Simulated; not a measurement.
Reactions of CH$_{6}$FGaN$_{2}$, SMILES `C[NH][Ga]([NH2])[F]`.

Gas-phase electronic energies from the program, PBE0-D4/def2-TZVP geometries. CCSD(T)/CBS is the MP2 limit (def2-TZVPP, def2-QZVPP) plus CCSD(T) − MP2 in def2-TZVPP, frozen cores. This one scheme is used for every species. Functionals use def2-TZVPP. Triplets are unrestricted, without spin–orbit coupling. For Ga, Ge outer-core shells are correlated without core-valence functions, which leaves a few kJ/mol of doubt a bond. Scalar relativity is left out up to krypton. One conformer a species, not always the lowest.

```json
{"reaction": "`C[NH][Ga]([NH2])[F]` + H–F → `[NH2][Ga]([F])[F]` + CH₃NH₂", "r2SCAN-D4 (kcal/mol)": "-12.3", "CCSD(T)/CBS(def2) (kcal/mol)": "-8.6"}
{"reaction": "`C[NH][Ga]([NH2])[F]` + H–F → `C[NH][Ga]([F])[F]` + NH₃", "r2SCAN-D4 (kcal/mol)": "-12.6", "CCSD(T)/CBS(def2) (kcal/mol)": "-9.2"}
{"reaction": "`C[NH][Ga]([NH2])[F]` + `O[SiH3]` → `[NH2][Ga]([F])[O][SiH3]` + CH₃NH₂", "r2SCAN-D4 (kcal/mol)": "-8.9", "CCSD(T)/CBS(def2) (kcal/mol)": "-8.1"}
{"reaction": "`C[NH][Ga]([NH2])[F]` + HCl → `C[NH][Ga]([F])[Cl]` + NH₃", "r2SCAN-D4 (kcal/mol)": "-20.9", "CCSD(T)/CBS(def2) (kcal/mol)": "-18.9"}
{"reaction": "`C[NH][Ga]([NH2])[F]` + `FC1BN1` → `[NH2][Ga]([F])[C]1(F)BN1` + CH₃NH₂", "r2SCAN-D4 (kcal/mol)": "9.5", "CCSD(T)/CBS(def2) (kcal/mol)": "10.6"}
{"reaction": "`C[NH][Ga]([NH2])[F]` + `O[SiH](F)[NH][GeH3]` → `C[N]([GeH3])[SiH](O)F` + `[NH2][Ga]([NH2])[F]`", "r2SCAN-D4 (kcal/mol)": "-0.6", "CCSD(T)/CBS(def2) (kcal/mol)": "-1.0"}
{"reaction": "`C[NH][Ga]([NH2])[F]` + HCl → `C[NH][Ga]([NH2])[Cl]` + H–F", "r2SCAN-D4 (kcal/mol)": "-7.8", "CCSD(T)/CBS(def2) (kcal/mol)": "-9.3"}
{"reaction": "`C[NH][Ga]([NH2])[F]` → `[CH2]` (triplet) + `[NH2][Ga]([NH2])[F]`", "r2SCAN-D4 (kcal/mol)": "88.4", "CCSD(T)/CBS(def2) (kcal/mol)": "93.7"}
{"reaction": "`C[NH][Ga]([NH2])[F]` + H₂S → `[NH2][Ga]([F])[SH]` + CH₃NH₂", "r2SCAN-D4 (kcal/mol)": "-14.3", "CCSD(T)/CBS(def2) (kcal/mol)": "-12.3"}
{"reaction": "`C[NH][Ga]([NH2])[F]` + CH₃OH → `C[O][Ga]([NH2])[F]` + CH₃NH₂", "r2SCAN-D4 (kcal/mol)": "-4.7", "CCSD(T)/CBS(def2) (kcal/mol)": "-3.2"}
```

Largest T1 diagnostic: 0.014, for `[NH2][Ga]([F])[C]1(F)BN1`.

Wall times of runs on species here (2 to 14 atoms): PBE0-D4/def2-TZVPP single point (21 runs), 0.15 to 12 s each on 2 to 4 threads, plus one NVIDIA H100 GPU for 2 of the runs; CCSD(T)/def2-QZVPP single point (7 runs), 0.75 to 87 s each on 2 threads, plus one NVIDIA H100 GPU for one of the runs; MP2/def2-QZVPP single point (14 runs), 4.3 to 31 s each on 2 to 4 threads, plus one NVIDIA H100 GPU for 5 of the runs; PBE0-D4/def2-TZVP vibrational analysis (18 runs), 1.2 s to 3.8 min each on 2 to 4 threads, plus one NVIDIA H100 GPU for 2 of the runs. They ran on various AMD EPYC, Arm Neoverse and Intel Xeon processors (where recorded). Some hosts and some GPUs were shared, and the program was a development build.
